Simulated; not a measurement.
A set of 12 reactions (substitution), with CCSD(T)/CBS values in kJ/mol:

```
                                                                   reaction     ΔE
                                `CBOCO` + `O[SiH2]S` → `OCO[SiH2]S` + `CBO`   -1.9
                  `Cc1cscn1` + `O[SiH](Cl)Cl` → `CO[SiH](Cl)Cl` + `c1cscn1`   69.4
     `C[B]([AlH2])[GeH3]` + `CNC(C)=O` → `CC(=O)N(C)C` + `[AlH2][BH][GeH3]`   71.3
                             `CCCCCCCCCC#N` + CH₃OH → `COCC#N` + `CCCCCCCC`   33.8
            `CO[SiH2]C[SiH3]` + `B[SiH2]O` → `B[SiH2]OC[SiH3]` + `CO[SiH3]`  125.0
                   `[CH3][Al]([SH])[SH]` + `OCS` → `CSCO` + `[SH][AlH][SH]`   36.1
                                      `CCCBS` + `OCCCF` → `COCCCF` + `CCBS`   41.2
                          `CNBCl` + `FC([SiH3])S` → `CSC(F)[SiH3]` + `NBCl`  -28.5
`C[O][Ge][O]C` + `[F][Ga]([F])[SeH]` → `C[Se][Ga]([F])[F]` + `C[O][Ge][OH]`  -52.3
                 `C#C[Si](F)(F)C#C` + `N=CO` → `C#C/N=C/O` + `C#C[SiH](F)F`   92.1
        `[AlH2][CH2][AlH2]` + `N[SiH2]N` → `N[SiH2]N[CH2][AlH2]` + `[AlH3]`  133.1
                            `F[CH2][GeH3]` + CH₃NH₂ → `CN[CH2][GeH3]` + H–F  -41.8
```

Calculated with an electronic-structure code (gas phase, PBE0-D4/def2-TZVP geometries, no zero-point term in ΔE). CCSD(T)/CBS adds triple-zeta CCSD(T) − MP2 to the extrapolated MP2 energy (def2 sets, frozen cores). This one scheme is used for every species. Functionals use def2-TZVPP. B3LYP here is the variant with VWN-RPA as its local correlation; programs differ in this. For Ga, Ge, Se outer-core shells are correlated without core-valence functions, which leaves a few kJ/mol of doubt a bond. Scalar relativity is left out up to krypton. Each species was taken in one conformer, which may not be the lowest.

Problem. Give the mean, mean absolute and largest difference (level minus CCSD(T)/CBS, kJ/mol) for: PBE0-D4, B3LYP-D4, ωB97M-V, B2PLYP, PBE0, B3LYP, MP2/def2-TZVPP, SCS-MP2/def2-TZVPP, CCSD/def2-TZVPP, CCSD(T)/def2-TZVPP, HF/def2-QZVPP, HF/CBS(def2), MP2/CBS(def2), CCSD/CBS(def2). (An estimate is asked.)

Solution. The program gave:
```tsv
level	mean	mean absolute	largest
PBE0-D4	-1.6	4.4	-21.2
B3LYP-D4	-3.4	7.5	-17.7
ωB97M-V	-0.4	3.6	12.1
B2PLYP	-2.0	6.0	-14.1
PBE0	-1.6	6.2	-23.1
B3LYP	-3.2	10.6	24.8
MP2/def2-TZVPP	0.2	2.7	-7.7
SCS-MP2/def2-TZVPP	-1.5	2.6	-4.3
CCSD/def2-TZVPP	-0.5	3.3	5.5
CCSD(T)/def2-TZVPP	-0.7	2.5	4.2
HF/def2-QZVPP	-3.6	12.3	27.3
HF/CBS(def2)	-3.6	12.3	27.3
MP2/CBS(def2)	0.9	4.7	-10.4
CCSD/CBS(def2)	0.2	1.1	2.8
```

The largest T1 diagnostic in the set is 0.015, for `C#C/N=C/O` (customary mark 0.02).

CCSD(T)/CBS is a level of theory with its own doubt, and the functionals carry their triple-zeta basis error, so these figures describe this set and don't rank the functionals.

Wall-clock times of runs on species here (2 to 30 atoms): PBE0-D4/def2-TZVPP single point (48 runs), 0.15 to 19 s each on 2 to 8 threads, plus one NVIDIA H100 GPU for 4 of the runs; wB97M-V/def2-TZVPP single point (48 runs), 0.55 to 23 s each on 2 to 8 threads, plus one NVIDIA H100 GPU for 4 of the runs; MP2/def2-QZVPP single point (36 runs), 3.8 to 41 s each on 2 to 8 threads, plus one NVIDIA H100 GPU for 4 of the runs; PBE0-D4/def2-TZVP vibrational analysis (33 runs), 1.2 s to 5.5 min each on 2 to 8 threads, plus one NVIDIA H100 GPU for one of the runs. They ran on various AMD EPYC, Arm Neoverse and Intel Xeon processors (where recorded). Some hosts and some GPUs were shared, and the program was a development build.
